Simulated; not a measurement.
Reactions of `CCCCCBr`.

Computed with an electronic-structure code on PBE0-D4/def2-TZVP structures; ΔE is electronic, products minus reactants. CBS: MP2 limit from def2 TZ/QZ plus the TZ coupled-cluster correction, frozen cores. This one scheme is used for every species. Triplets are unrestricted, without spin–orbit coupling. For Br outer-core shells are correlated without core-valence functions, which leaves a few kJ/mol of doubt a bond. Scalar relativity is left out up to krypton. One conformer a species, not always the lowest.

Question: Order these by ΔE at CCSD(T)/CBS, lowest first. (Estimate.)
A. `CCCCCBr` + `CCCCN` → `CCCCNCCCC` + `CBr`
B. `CCCCCBr` → `CCCCBr` + `[CH2]` (triplet)
C. `CCCCCBr` + H₂ → `CCBr` + `CCC`
D. `CCCCCBr` + `CCCCS` → `CCCCSCCCC` + `CBr`
E. `CCCCCBr` + H₂ → `CCCCBr` + CH₄
F. `CCCCCBr` + `C[Si](O)(F)F` → `CCO[Si](C)(F)F` + `CCCBr`
G. `CCCCCBr` + `CCC` → `CCCCCCCBr` + CH₄
H. `CCCCCBr` + `C#CCC` → `CCC#CCCCCC` + HBr

Answer: E (-0.69 eV), C (-0.58 eV), H (-0.26 eV), G (-0.08 eV), D (+0.13 eV), A (+0.35 eV), F (+0.47 eV), B (+4.52 eV).

Largest T1 diagnostic: 0.011, for `[CH2]` (triplet).

Wall times of runs on species here: PBE0-D4/def2-TZVP vibrational analysis (11 runs), 0.15 s to 4.7 min each. They ran on 2 to 4 threads of various AMD EPYC and Arm Neoverse processors (where recorded), plus one NVIDIA H100 GPU for one of the runs. Some shared hosts and GPUs; development build.
